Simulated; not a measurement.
Results of a calculation; reference values are marked as such.
Neutral argon, 18 electrons, occupied as [Ar] (the NIST ground configuration). Code: a radial shooting solver on a logarithmic mesh with Libxc functionals. Model: non-relativistic Kohn-Sham, exchange-only PBE, spin-polarised, spherical densities, point nucleus.

X-ray form factor f0, the Fourier transform of the density (f0(0) = 18):

sin(theta)/lambda (1/angstrom)  f0 (electrons)
0.05                                    17.523
0.1                                     16.263
0.15                                    14.607
0.2                                     12.922
0.25                                    11.432
0.3                                     10.220
0.4                                      8.560
0.5                                      7.562
0.6                                      6.850
0.8                                      5.608
1                                        4.432
1.25                                     3.232
1.5                                      2.416
2                                        1.609

The run behind this took 0.15 s of wall time on one thread (processor not recorded).
